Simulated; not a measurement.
B+, configuration [He] 2s1 2p1 (not the ground configuration). Method: non-relativistic Kohn-Sham, TPSS, spin-polarised, spherical densities, point nucleus; open shells are filled with parallel spins first; meta-GGA in the generalised Kohn-Sham scheme; computed with a radial shooting solver on a logarithmic mesh with Libxc functionals.

Unscreened Slater integrals over Kohn-Sham orbitals (eV). They are taken over the spin-up orbitals.

integral,value
"F0(2p,2p)",13.777
"F2(2p,2p)",6.4639
"F0(2p,2s)",13.911
"G1(2p,2s)",8.7367
"F0(2p,1s)",19.245
"G1(2p,1s)",1.8292
"F0(2s,2s)",14.118
"F0(2s,1s)",19.726
"G0(2s,1s)",1.4533
"F0(1s,1s)",78.402

Derived for the open shells (J is the average intra-shell exchange parameter used in DFT+U). 2p: J = F2/5 = 1.293 eV.

Time and hardware: the calculation behind this took 0.17 s of wall time on one thread (processor not recorded).
